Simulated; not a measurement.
Values are calculated unless marked as measured or tabulated.
Neutral germanium, 32 electrons, occupied as [Ar] 3d10 4s2 4p2.

Code: a radial shooting solver on a logarithmic mesh with Libxc functionals. Model: scalar-relativistic Kohn-Sham, BLYP, spin-polarised, spherical densities, finite nucleus; open shells are filled with parallel spins first; Fermi nuclear charge, rms radius 4.0742 fm.

Energy parts (hartree):
total: -2099.24308
kinetic: 2137.35342
electron-nucleus: -5059.09534
Hartree: 902.42651
exchange-correlation: -79.92768

Orbitals (lengths in bohr, moments of r in powers of bohr):
orbital  occ.  eigenvalue (hartree)   <1/r>
1s up       1             -402.9063   32.38
1s down     1             -402.9041   32.38
2s up       1             -50.41106   7.106
2s down     1             -50.41027   7.105
2p up       3             -44.06067   6.968
2p down     3             -44.05892   6.968
3s up       1              -6.17202   2.284
3s down     1              -6.16950   2.284
3p up       3              -4.23313   2.130
3p down     3              -4.23022   2.131
3d up       5              -1.06673   1.778
3d down     5              -1.06148   1.783
4s up       1              -0.44229  0.6210
4s down     1              -0.39963  0.6251
4p up       2              -0.15275  0.4574
4p down     0              -0.11234  0.4420

The highest occupied level is 4p up at -4.157 eV. For comparison, the ionisation energy in NIST's Atomic Spectra Database is 7.899 eV (measured). In exact Kohn-Sham theory the highest level is minus the ionisation energy, but local and semilocal functionals leave it too shallow, through self-interaction and a potential that decays too fast; potentials with the right tail come closer. The spin density at the nucleus is -0.4834 e/bohr^3 (1s -0.0960, 2s 0.0453, 3s 0.0214, 4s -0.4541).

Run time: the run behind this took 0.31 s on one thread of Arm Neoverse N1. The host was shared with other jobs.
